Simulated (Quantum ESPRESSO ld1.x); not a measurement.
All-electron atom: Lr XXVI in [Xe] 4f14 5d10.

All-electron calculation, Dirac Kohn-Sham, PW91, spin-unpolarised, spherical densities, point nucleus. Program: ld1.x of Quantum ESPRESSO 7.5.

Energy parts (eV):
total: -1022123
kinetic: 1361313
electron-nucleus: -2689757
Hartree: 321873
exchange-correlation: -15552

Orbitals (lengths in bohr, moments of r in powers of bohr; r(90%) holds 90 % of the orbital's charge):
\begin{tabular}{lrrrr}
orbital & occ. & eigenvalue (eV) & <r^4> & r(90%) \\ \hline
1s1/2 & 2 & -154499.868 & 1.034e-07 & 0.0214 \\
2s1/2 & 2 & -30697.699 & 0.00001317 & 0.0750 \\
2p1/2 & 2 & -29699.107 & 7.257e-06 & 0.0643 \\
2p3/2 & 4 & -22851.956 & 0.00001721 & 0.0801 \\
3s1/2 & 2 & -8490.798 & 0.0004689 & 0.183 \\
3p1/2 & 2 & -8042.599 & 0.0003897 & 0.175 \\
3p3/2 & 4 & -6417.313 & 0.0007270 & 0.204 \\
3d3/2 & 4 & -5751.641 & 0.0004463 & 0.181 \\
3d5/2 & 6 & -5448.046 & 0.0005278 & 0.189 \\
4s1/2 & 2 & -2755.939 & 0.008944 & 0.379 \\
4p1/2 & 2 & -2548.761 & 0.008854 & 0.379 \\
4p3/2 & 4 & -2098.225 & 0.01523 & 0.433 \\
4d3/2 & 4 & -1783.379 & 0.01487 & 0.433 \\
4d5/2 & 6 & -1704.772 & 0.01706 & 0.448 \\
4f5/2 & 6 & -1291.689 & 0.01484 & 0.434 \\
4f7/2 & 8 & -1269.241 & 0.01582 & 0.441 \\
5s1/2 & 2 & -1100.958 & 0.1268 & 0.732 \\
5p1/2 & 2 & -1012.238 & 0.1404 & 0.752 \\
5p3/2 & 4 & -881.590 & 0.2243 & 0.844 \\
5d3/2 & 4 & -750.322 & 0.2797 & 0.895 \\
5d5/2 & 6 & -728.857 & 0.3125 & 0.920 \\
\end{tabular}

The highest occupied level is 5d5/2 at -728.86 eV. The density falls to 0.001 e/bohr^3 at r = 1.56 bohr. Summed over all electrons, <r^2> = 10.91 bohr^2, which gives a Langevin (diamagnetic) susceptibility term of -8.64 x 10^-6 cm^3/mol. For comparison, the ionisation energy in NIST's Atomic Spectra Database is 745 eV (theoretical). In exact Kohn-Sham theory the highest level is minus the ionisation energy, but local and semilocal functionals leave it too shallow, through self-interaction and a potential that decays too fast; potentials with the right tail come closer.

The calculation behind this took 1.5 s (wall time) on one thread (processor not recorded).
